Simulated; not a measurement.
The gradient vanishes at this geometry of Li2Si.

```xyz
3

Li    -2.4024    -0.0018    -0.0067
Si     0.0000     0.0002     0.0000
Li     2.4024     0.0016     0.0067
```
Charge 0, spin multiplicity 3.

**Question.** A frequency calculation with frozen-core MP2/def2-TZVP, unrestricted follows. What does it show?

**Answer.** Minimum. Modes (cm⁻¹): 66, 66, 432, 497. No other multiplicity that converged ends lower. At this point <S²> of the reference = 2.02. Frozen core orbitals: 5, fewer than the noble-gas cores hold.
